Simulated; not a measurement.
Results of a calculation; reference values are marked as such.
Species: La LVI. Configuration: 1s1.75 2p0.25 (fractional occupations, a model configuration). Code: a radial shooting solver on a logarithmic mesh with Libxc functionals. Model: Dirac Kohn-Sham, LDA (Slater exchange, Perdew-Wang correlation), spin-unpolarised, spherical densities, point nucleus; open shells are shared between the two j in proportion to 2j + 1.

Unscreened Slater integrals over Kohn-Sham orbitals (eV). Large and small components are both included. Empty in this configuration: 2s1/2.

F0(2p3/2,2p3/2): 280.26
F2(2p3/2,2p3/2): 134.82
F0(2p3/2,2p1/2): 288.98
G2(2p3/2,2p1/2): 132.71
F0(2p3/2,1s1/2): 377.22
G1(2p3/2,1s1/2): 72.865
F0(2p3/2,2s1/2): 258.82
G1(2p3/2,2s1/2): 143.20
F0(2p1/2,2p1/2): 298.88
F0(2p1/2,1s1/2): 406.76
G1(2p1/2,1s1/2): 77.803
F0(2p1/2,2s1/2): 265.50
G1(2p1/2,2s1/2): 139.81
F0(1s1/2,1s1/2): 1032.0
F0(1s1/2,2s1/2): 348.94
G0(1s1/2,2s1/2): 39.706
F0(2s1/2,2s1/2): 245.55

Run time: the run behind this took 0.05 s on one thread (processor not recorded).
